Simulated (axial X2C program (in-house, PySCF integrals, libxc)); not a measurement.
## Ω levels of LrNC⁺ from open-shell CI on d0 s1 p(π)0

Calculated with an axial X2C code built on PySCF integrals: two-component X2C with atomic mean-field Coulomb and Gaunt terms, basis Lr dyall-v3z, N dyall-v3z, C dyall-v3z (cores contracted in-house). Orbitals come from Hartree–Fock averaged over the configuration Lr d0 s1 p(π)0; CI then distributes these electrons over the d, s, p(π) shells of Lr.

Lr–N–C held linear, bonds 2.102 and 1.170 Å (the second held) (near the minimum of the configuration average).

Active spinors (ω > 0):

```csv
shell,ω,ε (eV),character
d,1/2,-3.73,"65% Lr d, 32% Lr p"
d,3/2,-3.35,99% Lr d
d,5/2,-3.14,100% Lr d
d,1/2,-3.13,"60% Lr d, 32% Lr p"
d,3/2,-3.08,"81% Lr d, 12% Lr p, 3% C p"
s,1/2,-9.72,"70% Lr s, 13% Lr d, 9% Lr p"
p(π),1/2,-2.86,"70% Lr p, 15% Lr d, 5% C p"
p(π),3/2,-2.63,"78% Lr p, 9% Lr d, 4% C p"
```

Lowest levels of this model:

```csv
Ω,energy (cm⁻¹),g∥,configuration
1/2,0,1.99,100% s1
3/2,19157,2.06,100% d1
1/2,21182,0.42,100% d1
5/2,21818,6.00,100% d1
3/2,25449,3.94,100% d1
```

g∥ is the magnitude of 2⟨Lz + ge Sz⟩ for the +Ω component.

Question: From Ω and g∥ of the lowest level, whose 2⟨Lz + ge Sz⟩ is positive, find ⟨Sz⟩ and ⟨Lz⟩ (ge = 2.0023).

Answer: Ω = ⟨Lz⟩ + ⟨Sz⟩ = 1/2 and ⟨Lz⟩ + ge⟨Sz⟩ = 0.995, so ⟨Sz⟩ = 0.49 and ⟨Lz⟩ = 0.01.

Occupations of the active spinors in the lowest level by ω, shell by shell in order of energy: -5/2: 0.00; -3/2: 0.00 0.00 0.00; -1/2: 0.00 0.00 0.00 0.00; 1/2: 0.00 0.00 1.00 0.00; 3/2: 0.00 0.00 0.00; 5/2: 0.00. The leading determinant has weight 1.00 among 4.

This point took 4.4 s on 1 thread of Arm Neoverse V1 (shared host).

Dynamic correlation is missing, so gaps between terms are too wide and other configurations may lie lower; the lowest level listed is that of this model, not necessarily the ground state. For d shells the ligand-field splittings (σ, π, δ) and their order can be off by a thousand cm⁻¹ or more. At most 6 roots were kept for each Ω > 0 (twice that for Ω = 0) within 3.2 eV of the lowest, so higher up levels can be missing between those listed; levels with Ω > 0 are doubly degenerate and listed once, Ω = 0 levels singly. States that fill the shells left empty in the average are placed too high. The molecule was held linear; bending was not examined.
